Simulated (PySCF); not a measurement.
A GIAO shielding run with PySCF 2.14 (density fitting, scalar relativity only through the core potential, gas phase) on W(CtBu)(NH2)3 (CC(C)(C)[C]#[W]([NH2])([NH2])[NH2], C₅H₁₅N₃W):

```
$ OMP_NUM_THREADS=1 python probes_run.py task.json out

{"job": {"kind": "nmr", "xc": "PBE0", "basis": {"default": "pcSseg-1", "W": "def2-TZVP"}}, "charge": 0, "multiplicity": 1}
W     -0.008035     0.009654    -1.926477
C     -0.014311     0.003453    -0.179681
C     -0.007970    -0.004283     1.308374
C      0.927490     1.102685     1.812577
C     -1.433480     0.246294     1.819503
C      0.488241    -1.370190     1.801332
H      1.952596     0.947287     1.443614
H      0.955051     1.114213     2.914869
H      0.589748     2.089801     1.463145
H     -1.455127     0.244273     2.922097
H     -2.121218    -0.532710     1.457815
H     -1.809865     1.218757     1.468206
H      1.503774    -1.574900     1.430506
H     -0.169901    -2.177280     1.446169
H      0.508796    -1.399813     2.903463
N      1.909535    -0.102530    -2.341496
H      2.691627    -0.159168    -1.699543
H      2.251118    -0.133735    -3.300938
N     -0.866628     1.726741    -2.350108
H     -1.228208     2.426134    -1.711811
H     -1.009718     2.033831    -3.311201
N     -1.059176    -1.593488    -2.360423
H     -1.500358    -2.249784    -1.726732
H     -1.251642    -1.865761    -3.323289
```

Hardware: 1 thread of an Intel Xeon, shared host. The job also computes population analyses, field gradients.

Task: How large is the calculation?

Result: 80 electrons, 251 basis functions and 1304 auxiliary functions.

Task: How long does it take, and how much memory does it need?

Result: 3.8 min of wall time, with 13 SCF cycles and 5 response iterations; peak memory 1.4 GiB. Times on a shared host scatter by some tens of per cent.

Task: And these other runs on the same molecule and hardware: GIAO shielding at wB97X-D/pcSseg-1 (def2-TZVP on W)?

Result: wB97X-D/pcSseg-1 (def2-TZVP on W): 251 functions, 4 min.
